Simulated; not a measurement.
Two members of one family (GaAs nanocrystals, H-capped), computed with an electronic-structure code in the gas phase. Binding counts from free atoms in the multiplicity of their measured ground term, without zero-point energy. The structures are stationary points that may keep the symmetry of their start.

First: Ga7As7H20, cut from zinc blende (singlet, charge 0, PBE-D4/def2-SVP geometry).

```csv
atom,x (Å),y (Å),z (Å)
Ga1,1.615,2.075,-2.910
Ga2,-3.352,-0.275,2.146
Ga3,0.074,2.234,0.911
Ga4,-1.481,-0.444,-1.857
Ga5,2.262,-2.085,-2.431
Ga6,0.709,-1.845,1.382
Ga7,3.847,0.643,0.398
As8,-3.503,-0.584,-0.312
As9,-0.450,1.741,-1.434
As10,2.974,0.245,-1.903
As11,-2.086,1.858,2.213
As12,-1.506,-1.857,2.642
As13,1.593,0.433,1.594
As14,0.143,-2.067,-0.994
H15,2.166,3.496,-2.490
H16,1.124,1.693,-4.362
H17,-4.672,-0.383,2.991
H18,0.510,3.708,1.252
H19,-2.049,-0.700,-3.305
H20,1.728,-2.199,-3.914
H21,3.201,-3.145,-1.727
H22,1.558,-3.005,2.026
H23,4.258,2.156,0.602
H24,4.680,-0.596,0.917
H25,-4.619,0.347,-0.781
H26,-4.262,-1.893,-0.520
H27,-1.527,2.758,-1.812
H28,4.260,0.350,-2.725
H29,-3.104,2.958,1.922
H30,-1.894,2.180,3.694
H31,-1.278,-1.767,4.150
H32,-2.136,-3.247,2.640
H33,1.783,0.636,3.098
H34,-0.565,-3.418,-1.099
```

```json
{"level": "PBE-D4/def2-SVP", "HOMO (eV)": "-5.78", "LUMO (eV)": "-2.15", "gap (eV)": "3.63", "binding per atom (eV)": "2.58"}
{"level": "PBE-D4/def2-TZVP", "HOMO (eV)": "-5.85", "LUMO (eV)": "-2.22", "gap (eV)": "3.62", "binding per atom (eV)": "2.57"}
{"level": "PBE0-D4/def2-SVP", "HOMO (eV)": "-6.79", "LUMO (eV)": "-1.45", "gap (eV)": "5.35", "binding per atom (eV)": "2.57"}
{"level": "PBE0-D4/def2-TZVP", "HOMO (eV)": "-6.83", "LUMO (eV)": "-1.51", "gap (eV)": "5.32", "binding per atom (eV)": "2.56"}
```

Second: Ga8As8H22, cut from wurtzite (singlet, charge 0, PBE-D4/def2-SVP geometry).

```xyz
38

Ga   -2.203    0.721    4.150
As   -0.642   -1.292    4.125
As   -1.998    1.173    1.694
Ga    0.265    1.919    1.033
Ga    0.495   -2.171    2.081
As    1.628   -0.174    1.148
As    0.302    2.504   -1.370
Ga    2.502    3.443   -2.116
Ga    2.769   -0.856   -0.945
As    3.788    1.270   -1.772
Ga   -2.965   -0.670    0.373
As   -1.308   -2.510    0.433
As   -2.727    0.156   -1.981
Ga   -0.487    0.763   -2.925
Ga   -0.523   -3.301   -1.828
As    0.839   -1.268   -2.426
H    -1.450    1.840    4.966
H    -3.636    0.145    4.466
H     0.454   -1.120    5.174
H    -1.325   -2.494    4.774
H    -2.901    2.372    1.402
H     0.852    3.049    1.965
H     1.434   -3.406    2.359
H     2.758    0.130    2.129
H    -0.715    3.636   -1.508
H     3.053    4.446   -1.031
H     2.477    3.682   -3.675
H     3.801   -2.036   -0.793
H     5.012    1.518   -0.895
H     4.548    0.905   -3.043
H    -4.452   -1.064    0.714
H    -2.113   -3.672    1.011
H    -3.638    1.371   -2.137
H    -3.464   -0.775   -2.939
H    -0.579    1.176   -4.443
H     0.458   -4.518   -1.619
H    -1.790   -3.299   -2.778
H     1.480   -1.593   -3.773
```

Q: Estimate the same table for the second.

A: 
```tsv
level	HOMO (eV)	LUMO (eV)	gap (eV)	binding per atom (eV)
PBE-D4/def2-SVP	-5.94	-2.04	3.90	2.61
PBE-D4/def2-TZVP	-5.98	-2.12	3.85	2.60
PBE0-D4/def2-SVP	-6.91	-1.35	5.57	2.60
PBE0-D4/def2-TZVP	-6.92	-1.42	5.50	2.59
```

Wall times with 34 to 38 atoms in the input: PBE-D4/def2-TZVP single point (3 runs), 5.5 to 26 s each; PBE-D4/def2-SVP single point (5 runs), 4.9 to 12 s each; PBE0-D4/def2-SVP single point (5 runs), 9 to 30 s each; PBE-D4/def2-SVP relaxation (2 runs), 26 to 30 s each; PBE0-D4/def2-TZVP single point (5 runs), 8.5 to 61 s each. They ran on one NVIDIA H100 GPU, with 4 threads of AMD EPYC 7R13. Launch command of the longest: `dft run in.yaml --threads 4 --pin off --events-out ev --progress --plain --max-ram 63488MiB --backend cuda --devices 0, --max-vram 37GiB`. The times give a sense of scale, and aren't a controlled comparison. The hosts and some GPUs were shared with other jobs. The program was a development build.
